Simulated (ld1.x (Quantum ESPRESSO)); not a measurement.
## Pseudopotential generation for Rn (Z = 86): ultrasoft, PBE, scalar-relativistic.

Input for ld1.x (Quantum ESPRESSO) 7.5:

```
&input
   title='Rn', zed=86., rel=1, dft='PBE', iswitch=3,
   config='[Xe] 4f14 5d10 6s2 6p5.5',
   nld=3, rlderiv=2.00, eminld=-6.0, emaxld=5.0, deld=0.02
 /
 &inputp
   pseudotype=3, tm=.true., lloc=-2, rcloc=1.05,
   nlcc=.true., rcore=1.10,
   which_augfun='PSQ', rmatch_augfun_nc=.true.,
   file_pseudopw='Rn.UPF', file_wfcaegen='ae.wfc', file_wfcncgen='nc.wfc', file_beta='beta', file_chi='chi', file_wfcusgen='us.wfc'
 /
6
6S  1  0   2.00   0.00  0.95  1.30  0.0
6S  1  0   0.00   0.40  0.95  1.30  0.0
6P  2  1   5.50   0.00  1.70  1.85  0.0
6P  2  1   0.00   0.70  1.70  1.85  0.0
5D  3  2  10.00   0.00  1.00  1.25  0.0
5D  3  2   0.00   1.05  1.00  1.25  0.0
 &test
   configts(1)='5d10 6s2 6p5.5'
 /
```

Command:

```bash
ld1.x < Rn.in > Rn.out
```

The program printed (shortened: banner, matrices, multipoles, cross overlaps and the repeated all-electron block are left out):

```
[... start of the log left out ...]
      Enforcing V''(0)=0 (lloc=-2)

      Local pseudo, rcloc= 1.047 Estimated cut-off energy=    28.67 Ry

      Computing core charge for nlcc:

       r > 1.10 : true rho core
       r < 1.10 : rho core = a sin(br)/r    a=  13.51  b=   2.43

      Integrated core pseudo-charge :   7.89
      Wfc-us  6S rcutus= 1.311  Estimated cut-off energy=    67.66 Ry
      Wfc-us  6S rcutus= 1.311  Estimated cut-off energy=    23.88 Ry
      Wfc-us  6P rcutus= 1.860  Estimated cut-off energy=    21.02 Ry
      Wfc-us  6P rcutus= 1.860  Estimated cut-off energy=    23.13 Ry
      Wfc-us  5D rcutus= 1.247  Estimated cut-off energy=    75.09 Ry
      Wfc-us  5D rcutus= 1.247  Estimated cut-off energy=   101.10 Ry

     Q pseudized with Bessel functions
     Expected ecutrho=     403.7512 due to l1=  2   l2=  2

       Warning: n=1, l=0 expected 0 nodes, found 1
       Setting wfc to zero for this iteration
       (This warning will only be printed once per wavefunction)

       Zero norm: self consistency problem; state:  2 (l=  0, j=0.0)

     ------------------- End of pseudopotential generation -------------------

     Computing logarithmic derivative in   1.99256

 %%%%%%%%%%%%%%%%%%%%%%%%%%%%%%%%%%%%%%%%%%%%%%%%%%%%%%%%%%%%%%%%%%%%%%%%%%%%%%
     Error in routine chargeps (1):
     negative rho
 %%%%%%%%%%%%%%%%%%%%%%%%%%%%%%%%%%%%%%%%%%%%%%%%%%%%%%%%%%%%%%%%%%%%%%%%%%%%%%

     stopping ...
```

The run stopped because the pseudo-density turned negative during the self-consistent test, most likely because a state had been found with a wrong node count and its wave set to zero before.

The run took about 0.57 s on one core of a shared server CPU.
